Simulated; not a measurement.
The gradient vanishes at this geometry of ZrH3(CH3) (point group C3v).

```xyz
8

Zr     0.5058     0.8760     0.2107
H      0.5925     1.0259     2.0662
H      2.2014     0.7287    -0.5484
H     -0.4697     2.2708    -0.5482
C     -0.5639    -0.9767    -0.2355
H     -0.6503    -1.1267    -1.3266
H     -0.0330    -1.8464     0.1911
H     -1.5827    -0.9516     0.1909
```
Charge 0, spin multiplicity 1.

Task: Minimum or saddle, according to PBE/def2-TZVP with def2 ECPs, restricted?

Result: First-order saddle, 139i cm⁻¹. Harmonic wavenumbers (cm⁻¹): 139i, 291, 291, 450, 453, 454 (the lowest ones). The lowest imaginary mode moves mainly the methyl hydrogens H8, H7, H6 and, less, the three hydrides H4, H3, H2. Stepping along it and relaxing lowers the energy by 0.92 kcal/mol: the bonds are kept, in a shape that is tetrahedral (that point against this one: another conformation, H–C–Zr–H torsions 0/120° against 60°), and the point group is then C3v (minimum).
